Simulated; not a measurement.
Values are calculated unless marked as measured or tabulated.
Problem. All-electron atom: Cn I in [Rn] 5f14 6d10 7s2 (a chosen configuration; the ground configuration is not known). Code: a radial shooting solver on a logarithmic mesh with Libxc functionals. Model: scalar-relativistic Kohn-Sham, OLYP, spin-polarised, spherical densities, finite nucleus; Fermi nuclear charge, rms radius 6.07 fm (estimated from 0.836 A^(1/3) + 0.57 fm). Some entries of the table are withheld. Estimate them.

orbital  occ.  eigenvalue (eV)  <1/r> (bohr^-1)  <r^2> (bohr^2)
1s          2        -192120.7            187.0       0.0001407
2s          2        -39118.65            44.17        0.002044
2p          6        -29399.98            31.38        0.002131
3s          2        -10480.15              (1)             (2)
3p          6        -7887.124            12.28         0.01600
3d         10        -6312.021            11.05         0.01368
4s          2        -2987.342            6.878         0.05946
4p          6        -2148.069            5.583         0.07539
4d         10              (3)            4.993         0.08132
4f         14        -992.0699            4.633         0.07348
5s          2        -770.0394            3.259          0.2292
5p          6        -490.5787            2.660          0.3084
5d         10        -272.4808            2.271          0.3961
6s          2        -135.9633            1.479          0.9555
5f         14         -73.0314            1.832          0.5832
6p          6         -61.2676            1.131           1.520
7s          2          -9.0386           0.5210           6.892
6d         10          -8.0235              (4)           3.565

Solution. 
(1) 3s <1/r> (bohr^-1): 15.73
(2) 3s <r^2> (bohr^2): 0.01331
(3) 4d eigenvalue (eV): -1548.771
(4) 6d <1/r> (bohr^-1): 0.7491

The calculation behind this took 0.42 s (wall time) on one thread (processor not recorded).
